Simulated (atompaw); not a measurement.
# Cutoff test, chlorine (Cl), PAW (atompaw)

atompaw 4.2.0.5 input, output lines left out:

```
Cl 17
GGA-PBE scalarrelativistic loggrid 1500 logderivrange -4 5 226
3 3 0 0 0 0
3 1 5
0 0 0
c
c
v
c
v
2
1.30 1.00 1.25 1.25
y
2.85
n
y
0.85
n
y
0.25
y
1.15
n
custom rrkj gramschmidtortho sinc
3 0 troulliermartins
1.05
1.30
1.30
1.30
1.30
1.30
```

The pseudo-atom Hamiltonian at the reference potential is diagonalised in spherical Bessel functions j_l(qr) that vanish at 20 bohr, with q² up to the cutoff. All-electron valence levels (Ry): 3s -1.5208, 3p -0.6317.

**Question.** How do the lowest levels (Ry) of each channel move with the cutoff, and are there ghosts?

**Answer.**

| cutoff (Ry) | s #1 | s #2 | p #1 | p #2 | d #1 | d #2 | f #1 | Σ f·Δε (mRy) |
| --- | --- | --- | --- | --- | --- | --- | --- | --- |
| 8 | -1.3990 | -0.0214 | -0.5586 | 0.0354 | 0.0746 | 0.1671 | 0.1188 | 609.9 |
| 15 | -1.4371 | -0.0224 | -0.6272 | 0.0340 | 0.0744 | 0.1658 | 0.1188 | 190.6 |
| 25 | -1.4965 | -0.0242 | -0.6312 | 0.0339 | 0.0743 | 0.1646 | 0.1188 | 51.5 |
| 45 | -1.5202 | -0.0248 | -0.6317 | 0.0339 | 0.0743 | 0.1639 | 0.1188 | 2.0 |
| 60 | -1.5204 | -0.0248 | -0.6318 | 0.0339 | 0.0743 | 0.1638 | 0.1188 | 1.1 |
| 90 | -1.5208 | -0.0248 | -0.6318 | 0.0339 | 0.0743 | 0.1638 | 0.1188 | 0.3 |
| 400 | -1.5209 | -0.0248 | -0.6318 | 0.0339 | 0.0743 | 0.1638 | 0.1188 | 0.0 |

Result: no extra level below or beside the all-electron valence levels (s, p, d, f tested); 10 mRy is reached at 35 Ry and 1 mRy at 70 Ry.

The atompaw run behind this needed 1.1 s of wall time on one thread (processor not recorded).
